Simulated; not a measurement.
U2+, 90 electrons, occupied as [Hg] 5f4 6p4 7p2 (not the ground configuration). All-electron calculation, Dirac Kohn-Sham, BP86, spin-unpolarised, spherical densities, finite nucleus; open shells are shared between the two j in proportion to 2j + 1; Fermi nuclear charge, rms radius 5.8571 fm. Program: a radial shooting solver on a logarithmic mesh with Libxc functionals.

Unscreened Slater integrals over Kohn-Sham orbitals (hartree). Large and small components are both included. Empty in this configuration: 6d3/2.

| integral | value |
|---|---|
| F0(7p3/2,7p3/2) | 0.21278 |
| F2(7p3/2,7p3/2) | 0.11897 |
| F0(7p3/2,7p1/2) | 0.22205 |
| G2(7p3/2,7p1/2) | 0.11822 |
| F0(7p3/2,5f7/2) | 0.26948 |
| F2(7p3/2,5f7/2) | 0.059796 |
| G2(7p3/2,5f7/2) | 0.016404 |
| G4(7p3/2,5f7/2) | 0.015036 |
| F0(7p3/2,5f5/2) | 0.27006 |
| F2(7p3/2,5f5/2) | 0.058523 |
| G2(7p3/2,5f5/2) | 0.015915 |
| G4(7p3/2,5f5/2) | 0.014596 |
| F0(7p3/2,6d3/2) | 0.25011 |
| F2(7p3/2,6d3/2) | 0.098752 |
| G1(7p3/2,6d3/2) | 0.046085 |
| G3(7p3/2,6d3/2) | 0.038896 |
| F0(7p1/2,7p1/2) | 0.23357 |
| F0(7p1/2,5f7/2) | 0.29306 |
| G4(7p1/2,5f7/2) | 0.018443 |
| F0(7p1/2,5f5/2) | 0.29376 |
| G2(7p1/2,5f5/2) | 0.019583 |
| F0(7p1/2,6d3/2) | 0.26970 |
| G1(7p1/2,6d3/2) | 0.075023 |
| F0(5f7/2,5f7/2) | 0.63962 |
| F2(5f7/2,5f7/2) | 0.31586 |
| F4(5f7/2,5f7/2) | 0.20452 |
| F6(5f7/2,5f7/2) | 0.14940 |
| F0(5f7/2,5f5/2) | 0.64689 |
| F2(5f7/2,5f5/2) | 0.31953 |
| F4(5f7/2,5f5/2) | 0.20697 |
| G2(5f7/2,5f5/2) | 0.31922 |
| G4(5f7/2,5f5/2) | 0.20680 |
| G6(5f7/2,5f5/2) | 0.15111 |
| F0(5f7/2,6d3/2) | 0.43032 |
| F2(5f7/2,6d3/2) | 0.16372 |
| G3(5f7/2,6d3/2) | 0.082004 |
| G5(5f7/2,6d3/2) | 0.061445 |
| F0(5f5/2,5f5/2) | 0.65442 |
| F2(5f5/2,5f5/2) | 0.32352 |
| F4(5f5/2,5f5/2) | 0.20967 |
| F0(5f5/2,6d3/2) | 0.43222 |
| F2(5f5/2,6d3/2) | 0.16134 |
| G1(5f5/2,6d3/2) | 0.10572 |
| G3(5f5/2,6d3/2) | 0.078565 |
| F0(6d3/2,6d3/2) | 0.36074 |
| F2(6d3/2,6d3/2) | 0.19415 |

Cost: the run behind this took 0.37 s (wall time) on one thread (processor not recorded).
